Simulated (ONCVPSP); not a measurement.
# uranium: ONCV pseudisation with PBE, scalar-relativistic reference atom.

ONCVPSP 4.0.1 input, shortened (lines: element, Z, core and valence counts, functional; n l f; lmax; l rc ep ncon nbas qcut; lloc lpopt rc5 dvloc0; l nproj debl; icmod fcfact rcfact), PBE, scalar-relativistic:

```
  U 92.00   13    4        4      upf
    1    0    2.00
    2    0    2.00
    2    1    6.00
    3    0    2.00
    3    1    6.00
    3    2   10.00
    4    0    2.00
    4    1    6.00
    4    2   10.00
    4    3   14.00
    5    0    2.00
    5    1    6.00
    5    2   10.00
    5    3    4.00
    6    0    2.00
    6    1    6.00
    7    0    2.00
    3
    0    2.10    0.00    5   10    6.70
    1    1.95    0.00    3    7    4.20
    2    2.15    0.13    3    6    4.90
    3    1.40    0.00    3    7    7.90
    4    5    0.85    2.00
    0    2    3.90
    1    2    1.70
    2    2    3.80
    3    2    3.20
    3    3.75    1.65
```

All-electron outer shells of the reference configuration (PBE, scalar-relativistic, ld1.x):

```tsv
shell	level (eV)	outermost node (bohr)	outermost maximum (bohr)
6s	-45.35	0.78	1.35
6p	-21.32	0.89	1.63
7s	-3.82	1.77	3.59
6d	-1.60	1.08	2.53
7p	-1.03	2.27	5.22
5f	-0.81	0.44	1.08
```

Task: Is a potential produced?

Result: No. ONCVPSP 4.0.1 stopped with "ERROR pspot: first pseudo wave function has node, program will stop": the optimised pseudo-wave of the first projector has a node, so the radial equation cannot be inverted for a potential. It happened in the s channel.

Timing: the ONCVPSP run behind this lasted 0.37 s of wall time on one thread (processor not recorded).
